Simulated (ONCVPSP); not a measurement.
## At, ONCV: configuration errors across variants

```
Element                 : At (Z = 85)
Generator               : ONCVPSP 4.0.1
Type                    : optimised norm-conserving Vanderbilt (ONCV)
Functional              : LDA (Perdew-Wang 92)
Relativity              : scalar-relativistic
Frozen core             : [Kr] 4d10 4f14
Valence charge          : 25
Reference configuration : 5s2 5p6 5d10 6s2 6p5
Partial waves           : 5s+6s: rc 1.50 bohr, ncon 3, nbas 6, qcut 10.4 1/bohr, 2 projectors; 5p+6p: rc 1.60 bohr, ncon 4, nbas 7, qcut 10 1/bohr, 2 projectors; 5d: rc 1.05 bohr, ncon 4, nbas 8, qcut 8.6 1/bohr, 2 projectors, debl 0.6 Ha
Local potential         : polynomial inside 0.65 bohr (lpopt 5, dvloc0 0 Ha)
Core correction         : Teter function, fcfact 5, rcfact 1.1
```

In the d channel the program set the typed energies aside and used -1.460, 0.250 Ha.

All-electron excitation energies from the reference (eV): (1) 5s2 5p6 5d10 6s2 6p4 10.687; (2) 5s2 5p6 5d10 6s2 6p3 29.644; (3) 5s2 5p6 5d10 6s2 6p2 57.595; (4) 5s2 5p5 5d10 6s2 6p5 124.753.

1 further variants failed, have other tests or another functional or relativity, and are left out.

A true bound ghost makes a file unfit for plane-wave use even where its test errors are small: the radial tests pick states by their node count and pass the ghost by.

Errors AE − PS in meV (a dash: test not solved or not reliable):

```tsv
change	(1)	(2)	(3)	(4)	bound ghosts	GHOST(+) flags above zero
base	-5.0	-15	-30	-316	s, p	none
s: qcut 14.8	-5.0	-15	-30	-318	s, p	none
local potential polynomial inside 0.95 bohr (lpopt 4, dvloc0 0 Ha)	-5.1	-15	-30	-297	none	s
d: rc 1.1	-5.0	-15	-30	-313	s, p	none
s: rc 1.4	-5.0	-15	-30	-316	s, p	none
```

**Question.** Give the same row for: core correction Teter function, fcfact 2.1, rcfact 1.1.

**Answer.** -5.0, -15, -29, -310; bound ghosts: s, p; GHOST(+) flags above zero: none.

Time and hardware: 6 timed runs behind this needed 3.5 to 3.8 s of wall time each (median 3.5 s), on one thread (processor not recorded).
